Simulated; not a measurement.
Species: C$_{5}$H$_{9}$O (charge 0, doublet). It need not be the lowest isomer of its formula. SMILES: CCC[CH]C=O
Coordinates optimised at B3LYP-D3(BJ)/def2-TZVP:
```xyz
15

C     -2.7238    -0.3394    -0.3174
C     -1.2659    -0.4922    -0.7379
C     -0.3652     0.5907    -0.1077
C      1.0453     0.4719    -0.5373
C      2.0951     0.0630     0.3348
O      1.9286    -0.2131     1.5248
H     -2.8275    -0.4074     0.7675
H     -3.3446    -1.1187    -0.7624
H     -3.1247     0.6276    -0.6301
H     -0.8922    -1.4748    -0.4402
H     -1.1845    -0.4434    -1.8276
H     -0.4181     0.5239     0.9796
H     -0.7531     1.5724    -0.4056
H      1.2987     0.6644    -1.5753
H      3.1033    -0.0040    -0.1113
```
Charge 0, spin multiplicity 2.

Quantity: atomisation energy (electronic, to ground-state atoms), in kJ/mol. Valence correlation only, unless marked. Open shells are spin-unrestricted. Spin-orbit coupling is left out. No relativistic terms. The coupled-cluster limit lacks core correlation, which all-electron functionals hold. Basis-set limits of correlation are two-point, X^-3; Hartree-Fock from the larger set. The bracket is a focal-point correction in the basis named.

```tsv
level	program	atomisation energy (kJ/mol)
HF/cc-pVTZ	unnamed code	4565.9
r2SCAN-D4/def2-TZVPD	unnamed code + dftd4	6160.5
B97M-V/def2-TZVPD	unnamed code	6136.5
LC-wPBE-D3(BJ)/def2-TZVPD	unnamed code + dftd3	6160.4
MP2/STO-3G	unnamed code	6038.5
MP2/cc-pVTZ	unnamed code	6031.4
RI-MP2/CBS(cc-pVTZ,cc-pVQZ)+[CCSD(T)-MP2]/cc-pVTZ	unnamed code	6115.0
```

The UHF reference is spin-contaminated (<S^2> 0.16 over the pure value in the largest basis).
